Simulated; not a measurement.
Input:

Input:
```yaml
crystal:
  periodic: [false, false, false]
  atoms:
    - {symbol: Al, position_ang: [-0.00000000, -0.00000000, -1.20443026]}
    - {symbol: Cl, position_ang: [0.00000000, 0.00000000, 0.92103490]}
basis:
  gaussian:
    orbitals: def2-TZVP
magnetization: {spin_polarized: true, initial_magnetization: 2}
correlation: {method: mp2, electrons: outside_noble_gas}
relax: {f_tol: 0.003, max_steps: 100}
```

Problem. What final total energy does it print?

Solution. -701.63389 Eh (unrestricted MP2/def2-TZVP) for the relaxed triplet of AlCl, an excited state; the ground state is a closed-shell singlet. The basis has 74 functions.
